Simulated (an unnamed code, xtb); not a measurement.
One start, two levels: GaBr3, start shape: trigonal planar.

```xyz
4

Ga     0.0000     0.0000     0.0000
Br    -0.1309     1.8251    -1.6752
Br    -1.9747    -0.5424     1.4003
Br     2.1057    -1.2827     0.2749
```
Charge 0, spin multiplicity 1.

With GFN2-xTB (xtb) the first stationary point (minimum) lies 9.75 kcal/mol below the start; the intended bonds are there, in a shape that is trigonal planar; point group D3h.

Question: What does PBE0/def2-TZVP, restricted in the unnamed code give from the same start?

Answer: The same connectivity: the first stationary point (minimum) lies 18.7 kcal/mol below the start; the intended bonds are there, in a shape that is trigonal planar; point group D3h.
Distances (Å): Ga1–Br2 2.263, Ga1–Br3 2.263, Ga1–Br4 2.263; angles (°): Br2–Ga1–Br3 120.0, Br2–Ga1–Br4 120.0, Br3–Ga1–Br4 120.0.  Bonds are judged by distance (1.2 times the sum of covalent radii, 1.32 for bridging hydrogen, 1.5 where pieces are held stiffly; atoms across a flat four-ring of two O, N, S or halogen bridges, and doubly bridged s-block atoms, are not joined).
